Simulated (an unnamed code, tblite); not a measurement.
Removing and adding an electron: TaCl2Me3 (C3H9Cl2Ta). Total charge 0; singlet. Geometry: PBE0-D4/def2-SVP. The unnamed code, gas phase; energy differences of separate SCF runs; the oxidised species was run as a doublet alone; the reduced species was run as a doublet alone.

```xyz
15

Ta   -0.004   -0.002   -0.010
Cl   -0.826   -0.164   -2.192
Cl    0.817    0.164    2.173
C     0.928   -1.923   -0.205
H     1.965   -1.733   -0.542
H     0.434   -2.558   -0.956
H     0.976   -2.462    0.754
C    -2.004    0.150    0.749
H    -2.062    0.797    1.638
H    -2.301   -0.873    1.051
H    -2.718    0.506   -0.009
C     1.075    1.772   -0.547
H     0.388    2.621   -0.366
H     1.360    1.784   -1.611
H     1.973    1.921    0.073
```

In the def2 sets Ta takes a core potential; there is no spin–orbit coupling. The xTB rows come from tblite. Correlated methods freeze 13 core orbitals; core or outer-core shells of Ta are correlated, in sets that lack core-valence functions. The rows differ in basis, and correlated rows in double-zeta sets carry the largest basis error. In CCSD on the charge 1 doublet the largest single amplitude is 0.30, so its Hartree–Fock determinant may place the open shell otherwise than the density functionals do.

**Question.** Estimate orbital energies and vertical ionisation energies and electron affinities at: GFN1-xTB; GFN2-xTB; HF/def2-SVP; PBE-D4/def2-TZVPD; revPBE-D4/def2-TZVPD; PBE0-D4/def2-TZVP; PBE0-D4/def2-TZVPD; MP2/def2-SVP; CCSD/def2-SVP; CCSD(T)/def2-SVP.

**Answer.** 
| level | −HOMO (eV) | vertical IE (eV) | −LUMO (eV) | vertical EA (eV) | HOMO–LUMO gap (eV) | IE − EA (eV) | remarks |
| --- | --- | --- | --- | --- | --- | --- | --- |
| GFN1-xTB | 12.16 | 14.53 | 9.66 | 7.31 | 2.50 | 7.23 | – |
| GFN2-xTB | 10.88 | 13.26 | 8.47 | 6.11 | 2.40 | 7.15 | – |
| HF/def2-SVP | – | 9.64 | – | – | – | – | – |
| PBE-D4/def2-TZVPD | 6.95 | – | 3.33 | 0.84 | 3.62 | – | HOMO above zero (-1 doublet) |
| revPBE-D4/def2-TZVPD | 6.91 | – | 3.25 | 0.87 | 3.66 | – | HOMO above zero (-1 doublet) |
| PBE0-D4/def2-TZVP | 8.27 | 9.96 | 2.44 | – | 5.83 | – | – |
| PBE0-D4/def2-TZVPD | 8.27 | – | 2.47 | 1.02 | 5.81 | – | HOMO above zero (-1 doublet) |
| MP2/def2-SVP | – | 10.23 | – | – | – | – | – |
| CCSD/def2-SVP | – | 10.06 | – | – | – | – | – |
| CCSD(T)/def2-SVP | – | 9.95 | – | – | – | – | – |

Run but left out: PBE-D4/def2-TZVP, revPBE-D4/def2-TZVP (charge +1 doublet: an occupied level 0.00 to 0.02 eV above an empty one).   A HOMO above zero means that the electron is unbound at that level or that self-interaction error raises the level; the energy of removing that electron tells which. Raw xTB energy differences between charge states are shifted by several eV; the methods need an empirical correction for them.

Wall times with 15 atoms in the input: revPBE-D4/def2-TZVPD single point in the unnamed code (2 runs), 7 to 42 s each on 4 threads; PBE0-D4/def2-TZVP single point in the unnamed code (2 runs), 7 to 43 s each on 4 threads; PBE-D4/def2-TZVPD single point in the unnamed code (2 runs), 7 to 66 s each on 4 threads; PBE0-D4/def2-TZVPD single point in the unnamed code (2 runs), 11 s to 4.5 min each on 4 threads; CCSD(T)/def2-SVP single point in the unnamed code (2 runs), 58 s to 5.4 min each on 4 threads. They ran on Arm Neoverse V1. The hosts were shared, and the unnamed code was a development build.
